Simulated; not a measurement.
Species: Ac2+. Configuration: [Rn] 7s1 (the NIST ground configuration).

Calculated with a radial shooting solver on a logarithmic mesh with Libxc functionals: scalar-relativistic Kohn-Sham, BLYP, spin-polarised, spherical densities, finite nucleus; open shells are filled with parallel spins first (spin-orbit coupling, left out, can overturn this in heavy ions); Fermi nuclear charge, rms radius 5.6697 fm.

Energy parts (eV):
part                       energy
total                  -699116.54
kinetic                 810690.52
electron-nucleus      -1758613.35
Hartree                 260926.74
exchange-correlation    -12120.44

Orbitals (lengths in bohr, moments of r in powers of bohr; <r^-3> diverges for s and p1/2; r(max) is where P^2 peaks):
orbital,occ.,eigenvalue (eV),<r^-3>,<r^2>,r(max)
1s up,1,-107012.7,-,0.0002873,0.008618
1s down,1,-107012.7,-,0.0002873,0.008618
2s up,1,-19769.54,-,0.004311,0.05080
2s down,1,-19769.53,-,0.004311,0.05080
2p up,3,-16614.87,41310,0.003790,0.04302
2p down,3,-16614.86,41310,0.003790,0.04302
3s up,1,-4940.474,-,0.02761,0.1435
3s down,1,-4940.468,-,0.02761,0.1435
3p up,3,-4056.514,9891,0.02926,0.1455
3p down,3,-4056.508,9891,0.02926,0.1455
3d up,5,-3247.535,1131,0.02431,0.1187
3d down,5,-3247.529,1131,0.02431,0.1187
4s up,1,-1237.696,-,0.1287,0.3204
4s down,1,-1237.686,-,0.1287,0.3204
4p up,3,-948.4183,2551,0.1492,0.3408
4p down,3,-948.4082,2551,0.1492,0.3408
4d up,5,-643.1472,263.8,0.1639,0.3445
4d down,5,-643.1359,263.8,0.1639,0.3445
4f up,7,-314.6917,57.69,0.1688,0.3019
4f down,7,-314.6801,57.69,0.1688,0.3019
5s up,1,-276.3845,-,0.5699,0.6739
5s down,1,-276.3643,-,0.5699,0.6739
5p up,3,-189.0063,572.0,0.7265,0.7483
5p down,3,-188.9813,572.1,0.7264,0.7483
5d up,5,-93.9934,46.59,1.049,0.8569
5d down,5,-93.9539,46.61,1.049,0.8568
6s up,1,-54.3299,-,2.832,1.459
6s down,1,-54.2572,-,2.826,1.460
6p up,3,-33.6349,91.42,4.262,1.740
6p down,3,-33.5074,92.10,4.226,1.739
7s up,1,-14.9376,-,15.08,3.409
7s down,0,-14.4273,-,15.15,3.401

The highest occupied level is 7s up at -14.938 eV. Summed over all electrons, <r^2> = 67.85 bohr^2, which gives a Langevin (diamagnetic) susceptibility term of -53.7 x 10^-6 cm^3/mol. The density falls to 0.001 e/bohr^3 at r = 4.53 bohr. The spin density at the nucleus is 170.3 e/bohr^3 (1s 0.5, 2s 0.1, 3s 0.1, 4s 0.0, 5s -0.1, 6s -0.8, 7s 170.5). The electron density at the nucleus is 5.312e+06 e/bohr^3 (large components only). Spin moment in Bohr magnetons: 1.

Timing: the run behind this needed 0.43 s (wall time) on one thread (processor not recorded).
